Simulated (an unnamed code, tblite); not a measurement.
Removing an electron: (Et2Ga-mu-NMe2)2 (C12H32Ga2N2). The state is a singlet with charge 0. Geometry: r2SCAN-D4/def2-SVP. The unnamed code, gas phase; energy differences of separate SCF runs; the oxidised species was run as a doublet alone.

```csv
atom,x (Å),y (Å),z (Å)
Ga1,-0.198,-1.421,0.117
C2,-0.256,-2.807,-1.307
C3,-1.570,-3.597,-1.324
C4,-0.697,-1.866,1.989
C5,-0.004,-3.126,2.521
N6,1.556,-0.386,0.047
C7,2.358,-0.696,-1.140
C8,2.385,-0.507,1.249
Ga9,0.551,1.385,-0.103
C10,1.108,2.358,-1.747
C11,0.314,3.637,-2.037
C12,0.471,2.201,1.710
C13,-0.312,3.515,1.810
N14,-1.146,0.296,-0.448
C15,-2.287,0.653,0.399
C16,-1.558,0.282,-1.853
H17,-0.068,-2.360,-2.299
H18,0.591,-3.498,-1.134
H19,-1.576,-4.397,-2.086
H20,-1.769,-4.078,-0.351
H21,-2.437,-2.947,-1.537
H22,-1.794,-2.009,2.011
H23,-0.502,-1.010,2.660
H24,-0.197,-3.999,1.875
H25,1.092,-3.003,2.567
H26,-0.338,-3.398,3.539
H27,3.212,0.000,-1.245
H28,1.747,-0.618,-2.052
H29,2.764,-1.725,-1.095
H30,3.228,0.211,1.234
H31,1.787,-0.309,2.151
H32,2.817,-1.522,1.339
H33,2.181,2.603,-1.642
H34,1.052,1.677,-2.615
H35,0.411,4.372,-1.221
H36,0.646,4.139,-2.963
H37,-0.765,3.436,-2.154
H38,1.515,2.367,2.038
H39,0.061,1.461,2.422
H40,-1.364,3.394,1.500
H41,-0.326,3.921,2.838
H42,0.121,4.295,1.163
H43,-2.698,1.644,0.126
H44,-1.987,0.688,1.456
H45,-3.109,-0.083,0.303
H46,-2.364,-0.456,-2.032
H47,-0.712,0.016,-2.504
H48,-1.933,1.272,-2.176
```

The xTB rows come from tblite. LC-ωPBE has ω = 0.4 bohr⁻¹. Single mean-field runs in def2-TZVP are fitted with def2-universal-jkfit. HOMO above LUMO, or a gap near zero within one spin, warns that the state may not be the lowest or that an electron is smeared out.

```tsv
level	−HOMO (eV)	vertical IE (eV)	−LUMO (eV)	HOMO–LUMO gap (eV)	remarks
GFN1-xTB	9.93	11.99	4.41	5.52	–
GFN2-xTB	9.66	11.58	3.72	5.94	–
PBE-D4/def2-TZVP	5.28	7.34	0.30	4.98	gap within one spin near zero (+1 doublet)
PBE0-D4/def2-TZVP	6.49	7.84	-0.50	6.99	–
LC-ωPBE/def2-TZVP	9.09	8.54	-2.59	11.68	–
```

  Raw xTB energy differences between charge states are shifted by several eV; the methods need an empirical correction for them.

Wall-clock times with 48 atoms in the input: PBE-D4/def2-TZVP single point in the unnamed code (2 runs), 10 to 12 s each on one NVIDIA H100 GPU, with 2 threads; PBE0-D4/def2-TZVP single point in the unnamed code (2 runs), 11 to 21 s each on one NVIDIA H100 GPU, with 2 threads; LC-wPBE/def2-TZVP single point in the unnamed code (2 runs), 14 to 23 s each on one NVIDIA H100 GPU, with 2 threads. They ran on 2 threads of AMD EPYC 7R13, plus one NVIDIA H100 GPU. The times give a sense of scale, and aren't a controlled comparison. The hosts and some GPUs were shared with other jobs. The unnamed code was a development build.
